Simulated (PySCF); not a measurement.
Order these species by their calculated properties.

All species are isolated and taken at one optimised geometry, non-relativistic unless stated; the electronic structure was computed with PySCF and density fitting.

Dipoles, sizes and rotational constants follow the conformer. The torsions of the flexible species, by atom-mapped SMILES:
- `[CH3:1][S:2][S:3]/[CH:4]=[CH:5]\[SiH2:6][C:7]#[N:8]`: C1–S2–S3–C4 85°, S2–S3–C4–C5 -143°, C4–C5–Si6–C7 55°
- `[NH2:1][Si:2]([F:3])([F:4])[SiH2:5][SiH3:6]`: N1–Si2–Si5–Si6 180°, H–N1–Si2–F3 37°, H–N1–Si2–F3 -173°
- `[CH3:1][C:2](=[O:3])[n+:4]1[cH:5][cH:6][nH:7][cH:8]1`: C1–C2–N4–C5 0°
- `[CH2:1]=[N:2][Si@H:3]1[S:4][CH:5]=[C:6]([CH3:7])[S:8]1`: C1–N2–Si3–S4 126°
- `[CH3:1][S:2][S:3]/[CH:4]=[CH:5]/[SiH2:6][C:7]#[N:8]`: C1–S2–S3–C4 -89°, S2–S3–C4–C5 173°, C4–C5–Si6–C7 83°
- `[SiH3:1][S:2][CH2:3][c:4]1[cH:5][n:6][s:7][cH:8]1`: Si1–S2–C3–C4 63°, S2–C3–C4–C5 -103°
- `[SiH3:1][NH:2][c:3]1[cH:4][s:5][cH:6][c:7]1[SH:8]`: Si1–N2–C3–C4 3°, H–S8–C7–C6 -3°
- `[CH2:1]=[CH:2][CH2:3][CH2:4][C:5]([F:6])([F:7])[F:8]`: C1–C2–C3–C4 -119°, C2–C3–C4–C5 180°, C3–C4–C5–F6 61°
- `[N:1]#[C:2][C@@H:3]1[S:4][C@@H:5]1[CH2:6][S:7][SiH3:8]`: S4–C5–C6–S7 -159°, C5–C6–S7–Si8 137°

The conformers of `C[Si@@H]1SC[C@@H](C#N)S1`, `N#CC[Si@@H]1CSCS1` and `N#C[SiH]1SCCCS1` aren't listed.

(1) Rank by HOMO energy, highest first (wB97X-D/def2-SVPD at GFN2-xTB geometries).
A. `N[Si](F)(F)[SiH2][SiH3]`
B. `CSS/C=C\[SiH2]C#N`
C. `N#CC[Si@@H]1CSCS1`
D. `C[Si@@H]1SC[C@@H](C#N)S1`
E. `CC(=O)[n+]1cc[nH]c1`

(2) Rank by electronic spatial extent ⟨r²⟩ about the centre of nuclear charge, lowest first (wB97X-D/def2-SVPD at GFN2-xTB geometries).
A. `CSS/C=C\[SiH2]C#N`
B. `CC(=O)[n+]1cc[nH]c1`
C. `C1(S[Si@H](SC=1)N=C)C`
D. `CSS/C=C/[SiH2]C#N`
E. `Clc1cpc(Cl)cp1`

(3) Give the two extremes of that set in Å².

(4) Rank by lowest triplet excitation (Tamm–Dancoff), highest first (TDA wB97X-D/def2-SVPD at GFN2-xTB geometries).
A. `[SiH3][SiH2][Si](N)(F)F`
B. `C=N[Si@H]1SC=C(C)S1`
C. `CSS/C=C/[SiH2]C#N`
D. `[SiH3]SCC1=CSN=C1`
E. `c1(Cl)cpc(cp1)Cl`
F. `C1CCS[SiH](C#N)S1`
G. `N#CC[Si@@H]1CSCS1`
H. `CC(=O)[N+]1=CNC=C1`

(5) Rank by HOMO–LUMO gap, lowest first (wB97X-D/def2-SVPD at GFN2-xTB geometries).
A. `N[Si](F)(F)[SiH2][SiH3]`
B. `C=N[Si@H]1SC=C(C)S1`
C. `CC(=O)[n+]1cc[nH]c1`
D. `Clc1cpc(Cl)cp1`

(6) Give the two extremes of that set in kcal/mol.

(7) Rank by smallest rotational constant, highest first (GFN2-xTB).
A. `FC(F)(F)CCC=C`
B. `CSS/C=C/[SiH2]C#N`
C. `C=N[Si@H]1SC=C(C)S1`
D. `N[Si](F)(F)[SiH2][SiH3]`
E. `p1c(Cl)cpc(Cl)c1`
F. `[SiH3]Nc1cscc1S`
G. `CSS/C=C\[SiH2]C#N`
H. `CC(=O)[n+]1cc[nH]c1`

(8) Give the two extremes of that set in cm⁻¹.

(9) Rank by dipole moment, highest first (wB97X-D/def2-SVPD at GFN2-xTB geometries).
A. `C=N[Si@H]1SC=C(C)S1`
B. `CSS/C=C\[SiH2]C#N`
C. `N#C[C@@H]1S[C@@H]1CS[SiH3]`
D. `[SiH3]Nc1cscc1S`
E. `[SiH3]SCc1cnsc1`
F. `N[Si](F)(F)[SiH2][SiH3]`
G. `Clc1cpc(Cl)cp1`

## Answers

(1) C (-8.72 eV), B (-8.83 eV), D (-9.11 eV), A (-10.21 eV), E (-14.62 eV).

(2) B (900 bohr²), C (1653 bohr²), A (1763 bohr²), E (2035 bohr²), D (2538 bohr²).

(3) `CC(=O)[n+]1cc[nH]c1`: 252 Å²; `CSS/C=C/[SiH2]C#N`: 711 Å².

(4) A (6.15 eV), F (4.96 eV), G (4.69 eV), H (4.30 eV), D (3.99 eV), C (3.77 eV), B (3.40 eV), E (2.33 eV).

(5) D (7.50 eV), B (7.95 eV), C (9.96 eV), A (11.23 eV).

(6) `Clc1cpc(Cl)cp1`: 173 kcal/mol; `N[Si](F)(F)[SiH2][SiH3]`: 259 kcal/mol.

(7) H (1.248 GHz), A (0.937 GHz), D (0.879 GHz), C (0.703 GHz), G (0.646 GHz), F (0.582 GHz), E (0.477 GHz), B (0.417 GHz).

(8) `CSS/C=C/[SiH2]C#N`: 0.0139 cm⁻¹; `CC(=O)[n+]1cc[nH]c1`: 0.0416 cm⁻¹.

(9) B (3.00 D), F (2.59 D), C (2.24 D), A (1.45 D), E (1.23 D), D (0.63 D), G (0.00 D).

Run times: 13 timed runs behind this (inputs of 10 to 15 atoms) took 23 s to 3.6 min of wall time each (median 2.3 min), on one thread of various Arm Neoverse and Intel Xeon processors (where recorded). Some hosts were shared with other jobs.
